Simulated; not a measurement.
`FB(F)[SeH]` + `C#CSC` → `CSC#C[SeH]` + `FBF` at 400 K and 1 bar (formal exchange of groups at the Se–B bond).

Program: an electronic-structure code. Geometries: PBE0-D4/def2-TZVP. ΔE: electronic, gas phase. CCSD(T)/CBS adds triple-zeta CCSD(T) − MP2 to the extrapolated MP2 energy (def2 sets, frozen cores). This one scheme is used for every species. For Se outer-core shells are correlated without core-valence functions, which leaves a few kJ/mol of doubt a bond. Scalar relativity is left out up to krypton. One conformer a species, not always the lowest.

```
     species  CCSD(T)/CBS energy (Eh)  H − E (kJ/mol)  S (J/(mol·K))
`FB(F)[SeH]`              -2625.82827            69.2          322.9
     `C#CSC`               -514.26192           175.7          327.3
`CSC#C[SeH]`              -2914.96388           180.5          392.6
       `FBF`               -225.09427            62.5          257.9
```

H − E and S are ideal-gas, rigid-rotor, harmonic terms from PBE0-D4/def2-TZVP, for one conformer and one mirror image of each species. 1 Eh = 2625.50 kJ/mol, R = 8.31446 J/(mol·K).

By hand: ΔE, ΔH, ΔS and ΔG.

ΔE = (-2914.96388) + (-225.09427) − (-2625.82827) − (-514.26192) = 0.03204 Eh = 84.1 kJ/mol. Δ(H − E) = 180.5 + 62.5 − 69.2 − 175.7 = -1.9, so ΔH = 82.2 kJ/mol. ΔS = 392.6 + 257.9 − 322.9 − 327.3 = 0.3 J/(mol·K). ΔG = 82.2 − 400 × (0.3)/1000 = 82.1 kJ/mol.

By hand: the equilibrium constant, and the temperature at which ΔG would vanish if ΔH and ΔS stayed fixed.

log₁₀ K = −ΔG/(RT ln 10) = -10.7. ΔG = 0 at ΔH/ΔS = 274000 K, far beyond where these terms or the molecules hold.

The number of gas molecules stays the same, so ΔS is small and ΔH decides. A doubt of 5 kJ/mol in ΔE shifts log₁₀ K by 0.7 here. Other conformers and mirror images would add mixing entropy, several J/(mol·K) or more a flexible species. These are equilibria of isolated gas molecules and say nothing of rates. Largest T1 diagnostic: 0.013 (customary marks: 0.02 for closed shells, 0.045 for open ones).

Wall-clock times of runs on species here (4 to 9 atoms): PBE0-D4/def2-TZVP relaxation (4 runs), 5.5 to 37 s each; PBE0-D4/def2-TZVP vibrational analysis (4 runs), 14 s to 2.4 min each. They ran on 2 to 4 threads of Arm Neoverse V1 (where recorded). Some hosts were shared, so the times are rough. The program was a development build.
